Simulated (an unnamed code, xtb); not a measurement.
**C2H7ClGeSi: which of two isomers lies lower**

Structure I is `C=C[Si@@H](Cl)[GeH3]`, a singlet and structure II is `C=[CH][GeH2][SiH2]Cl`, a singlet. Both are isolated molecules in the gas phase, relaxed with PBE-D3(BJ)/def2-SVP; each stands in its lowest conformer found.

I (Å):

```yaml
atoms:
  - { symbol: C, position_ang: [1.5040, -0.9213, -1.9297] }
  - { symbol: C, position_ang: [1.4745, -0.5558, -0.6329] }
  - { symbol: Cl, position_ang: [-1.4068, 0.7748, -1.2627] }
  - { symbol: Ge, position_ang: [-1.0316, -1.1253, 1.7971] }
  - { symbol: Si, position_ang: [0.0284, 0.2996, 0.1928] }
  - { symbol: H, position_ang: [0.6573, -0.7071, -2.6043] }
  - { symbol: H, position_ang: [2.3720, -1.4411, -2.3701] }
  - { symbol: H, position_ang: [2.3454, -0.7884, 0.0102] }
  - { symbol: H, position_ang: [0.4699, 1.5836, 0.8418] }
  - { symbol: H, position_ang: [-1.5807, -2.3882, 1.0846] }
  - { symbol: H, position_ang: [-0.0177, -1.5746, 2.8856] }
  - { symbol: H, position_ang: [-2.2077, -0.3926, 2.4937] }
```

II (Å):

```
atom    x (Å)    y (Å)    z (Å)
   C   1.2633  -0.9710   1.8347
   C   0.4258  -0.0640   2.3709
  Cl   2.9181   1.3869  -0.7092
  Ge   0.1372   1.7315   1.6507
  Si   0.8738   1.8627  -0.6227
   H   1.3911  -1.9722   2.2826
   H   1.8689  -0.7576   0.9370
   H  -0.1463  -0.3298   3.2787
   H   0.8830   2.7952   2.5052
   H  -1.3806   2.0737   1.7088
   H   0.7009   3.2443  -1.1907
   H   0.1398   0.8852  -1.4988
```

Question: Estimate which is lower in electronic energy at CCSD(T)/def2-SVP + ΔMP2/def2-TZVPP, and by roughly how much.

Answer: The CCSD(T)/def2-SVP + ΔMP2/def2-TZVPP calculation puts structure I lower, by 19.5 kJ/mol.

How the difference moves with the method:

```json
{"level": "GFN2-xTB", "geometry": "GFN2-xTB", "E(II) − E(I) (kJ/mol)": "−4.2", "departure from the last row (kJ/mol)": "−23.7", "job, with rough time for the two": "optimisation"}
{"level": "HF/STO-3G", "geometry": "GFN2-xTB", "E(II) − E(I) (kJ/mol)": "+18.9", "departure from the last row (kJ/mol)": "−0.6", "job, with rough time for the two": "single point, 0.44 s"}
{"level": "r2SCAN-D4/def2-SVP", "geometry": "GFN2-xTB", "E(II) − E(I) (kJ/mol)": "+25.4", "departure from the last row (kJ/mol)": "+5.9", "job, with rough time for the two": "single point, 2.7 s"}
{"level": "PBE-D3(BJ)/def2-SVP", "geometry": "PBE-D3(BJ)/def2-SVP", "E(II) − E(I) (kJ/mol)": "+22.8", "departure from the last row (kJ/mol)": "+3.4", "job, with rough time for the two": "optimisation, 45 s"}
{"level": "HF/def2-SVP", "geometry": "PBE-D3(BJ)/def2-SVP", "E(II) − E(I) (kJ/mol)": "+21.9", "departure from the last row (kJ/mol)": "+2.4", "job, with rough time for the two": "part of the CCSD(T) run"}
{"level": "MP2/def2-SVP", "geometry": "PBE-D3(BJ)/def2-SVP", "E(II) − E(I) (kJ/mol)": "+20.7", "departure from the last row (kJ/mol)": "+1.2", "job, with rough time for the two": "part of the CCSD(T) run"}
{"level": "CCSD(T)/def2-SVP", "geometry": "PBE-D3(BJ)/def2-SVP", "E(II) − E(I) (kJ/mol)": "+19.8", "departure from the last row (kJ/mol)": "+0.3", "job, with rough time for the two": "single point"}
{"level": "CCSD(T)/def2-SVP + ΔMP2/def2-TZVPP", "geometry": "PBE-D3(BJ)/def2-SVP", "E(II) − E(I) (kJ/mol)": "+19.5", "departure from the last row (kJ/mol)": "", "job, with rough time for the two": "single point, 37 s"}
```

As drawn, II has 1 C–Ge, 1 Si–H in place of 1 C–Si, 1 Ge–H.

GFN2-xTB puts the two in the other order. The largest departure from CCSD(T)/def2-SVP + ΔMP2/def2-TZVPP is that of GFN2-xTB, 23.7 kJ/mol. The last row adds to CCSD(T) the change of the MP2 difference between the two basis sets, here −0.3 kJ/mol.

With thermal terms from frequencies at re-optimised GFN2-xTB minima (ideal gas, soft modes damped towards free rotors, one conformer each, 298.15 K, 1 atm): the zero-point term adds −0.1 kJ/mol; ΔH is +18.7 and ΔG +21.2 kJ/mol.

The correlated steps freeze 21 core orbitals; the filled d shell of Ge is correlated, in a basis made for valence electrons. Mirror images aren't counted in ΔG. Programs: unnamed code, xtb 6.7.1; the last row on 2 threads of Intel(R) Xeon(R) 6975P-C (Granite Rapids) on a shared host.
